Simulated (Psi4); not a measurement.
Psi4 was given this input:
```
memory 2 GB

molecule mol {
0 1
C    -0.005783    0.814080    0.003881
C     1.499375    0.645713    0.011974
Cl   -0.816446   -0.780030   -0.008581
H    -0.355827    1.333082    0.895817
H    -0.345282    1.341658   -0.887099
H     1.972005    1.625798    0.019483
H     1.818341    0.096360    0.894178
H     1.828785    0.104853   -0.871640
}

set {
  basis sto-3g
  reference rhf
}

energy('ccsd(t)')
print_variables()
```

Q: What does this run give for the coupled-cluster correlation energy (without the perturbative part), number of basis functions, MP2 correlation energy, nuclear repulsion energy?

A: 
| Quantity | Result |
|---|---|
| coupled-cluster correlation energy (without the perturbative part) | -0.1514 Eh |
| number of basis functions | 24 |
| MP2 correlation energy | -0.1136 Eh |
| nuclear repulsion energy | 103.2230 Eh |
